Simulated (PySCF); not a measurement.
B(H)2(Cl)(OH2) (BClH4O), SMILES BCl.O (of its parts, which are bonded in the computed structure), neutral, multiplicity 1.

The structure is a stationary point at B3LYP-D3(BJ)/def2-TZVP.

Method: HF/def2-TZVPD (PySCF).

Symmetry labels are those of the subgroup Cs that the program uses (full group Cs).

Q: List the valence orbital energies around the gap with their symmetry. (The exact figures need the calculation; the answer reports its results.)

A: 
| orbital | symmetry | energy (eV) |
|---|---|---|
| HOMO−7 | A" | -22.57 |
| HOMO−6 | A' | -21.16 |
| HOMO−5 | A' | -18.22 |
| HOMO−4 | A' | -16.22 |
| HOMO−3 | A" | -13.98 |
| HOMO−2 | A' | -13.08 |
| HOMO−1 | A' | -11.75 |
| HOMO | A" | -11.02 |
| LUMO | A' | 0.84 |
| LUMO+1 | A' | 1.91 |
| LUMO+2 | A" | 2.04 |
| LUMO+3 | A' | 2.11 |
